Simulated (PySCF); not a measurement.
# Finite-field polarisability of Bi⁻ (bismuth, charge -1)

[Xe] 4f14 5d10 6s2 6p4, high-spin 3P determinant. Computed with PySCF 2.14 in aug-cc-pwCVDZ-PP with ECP60MDF (6s5p4d1f, 48 functions), with scalar relativity through the core potential. Frozen: 5s2 5p6 5d10. Energy changes in a uniform field (μhartree):

```json
{"axis": "x", "F (au)": "0.0015", "HF": "-97.591", "MP2": "-100.036", "CCSD": "-101.238", "CCSD(T)": "-101.979"}
{"axis": "x", "F (au)": "0.003", "HF": "-390.632", "MP2": "-400.394", "CCSD": "-405.208", "CCSD(T)": "-408.169"}
{"axis": "y", "F (au)": "0.0011", "HF": "-93.793", "MP2": "-93.467", "CCSD": "-99.983", "CCSD(T)": "-100.888"}
{"axis": "y", "F (au)": "0.0022", "HF": "-375.706", "MP2": "-373.299", "CCSD": "-399.962", "CCSD(T)": "-403.451"}
```

By symmetry the remaining axis equals x.

(1) Derive α along x at CCSD(T) from the two fields.

(2) And the mean polarisability at each level?

The polarisability of an anion needs two sets of diffuse s and p functions; this basis lacks them, so these values show the method and not the converged property.

Spin-orbit coupling is strong in this species (close to jj coupling), so the high-spin LS determinant is a model state, not a physical level.

A double-zeta set is small for polarisabilities.

## Answers

(1) With ΔE = −αF²/2 − γF⁴/24, α = −(16 ΔE(F) − ΔE(2F))/(6F²) = 90.63 bohr³.

(2) The components xx, yy, zz at CCSD(T) are 90.63, 166.8, 90.63, the third axis being equal by symmetry to one of the two computed. Means: HF 109.5, MP2 110.8, CCSD 115.1, CCSD(T) 116.0 bohr³.
